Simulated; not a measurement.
Gas-phase electronic energies from the program, PBE0-D4/def2-TZVP geometries. CCSD(T)/CBS is the MP2 limit (def2-TZVPP, def2-QZVPP) plus CCSD(T) − MP2 in def2-TZVPP, frozen cores. DFT in def2-TZVPP. For Se outer-core shells are correlated without core-valence functions, which leaves a few kJ/mol of doubt a bond. Scalar relativity is left out up to krypton. Each species was taken in one conformer, which may not be the lowest.

`C[SiH2][Se]C` + `BN[SiH3]` → `BN([SiH3])[SiH2]C` + `C[SeH]`  (ligand exchange at the Si–Se bond)

CCSD(T)/CBS gives +0.18 eV.

Q: Another level gave +0.14 eV. Which?
A. r2SCANh-D4/def2-TZVPP
B. RPA@PBE/def2-TZVPP
C. PBE-D4/def2-TZVPP
D. BHLYP-D4/def2-TZVPP

A: D. BHLYP-D4 0.14, r2SCANh-D4 0.20, PBE-D4 0.26, RPA@PBE/def2-TZVPP 0.09 eV.

Q: What do rigid-rotor, harmonic-oscillator terms from PBE0-D4/def2-TZVP frequencies (298.15 K, 1 bar) make of the CCSD(T)/CBS value? (Best estimate.)

A: the program gave: ΔZPE = -0.08 eV, ΔH = +0.09 eV, ΔS = -9 J/(mol·K), ΔG = +0.12 eV. Modes under 50 cm⁻¹ make the entropy rough.

Largest T1 diagnostic among the species: 0.012.

The D4 term adds −0.05 eV with B3LYP and −0.03 eV with PBE0; it sums over pairs of atoms, weighted by their polarisabilities, and B3LYP, whose exchange is more repulsive, gets the larger term. From BLYP to BHLYP (50 % exact exchange), in def2-TZVPP and without D4, ΔE moves by −0.07 eV. Leaving LDA and LC-ωPBE aside and taking each functional with its dispersion term where it has one, the values, not all of them listed here, spread over 0.13 eV, from CAM-B3LYP-D4 to PBE-D4. LDA lies −0.08 eV from PBE without D4.

B3LYP here is the variant with VWN-RPA as its local correlation; programs differ in this.

CCSD(T)/CBS has its own doubt, a few kJ/mol and more with outer-core shells, so smaller differences from it don't rank the levels.

Wall times of runs on species here (6 to 15 atoms): PBE-D4/def2-TZVPP single point (4 runs), 1.1 to 3.4 s each on 2 to 4 threads, plus one NVIDIA H100 GPU for one of the runs; PBE0-D4/def2-TZVP vibrational analysis (4 runs), 32 s to 2.3 min each on 2 to 4 threads, plus one NVIDIA H100 GPU for one of the runs. They ran on AMD EPYC 7R13 or Arm Neoverse V2 (where recorded). Some hosts and some GPUs were shared with other jobs. The program was a development build.
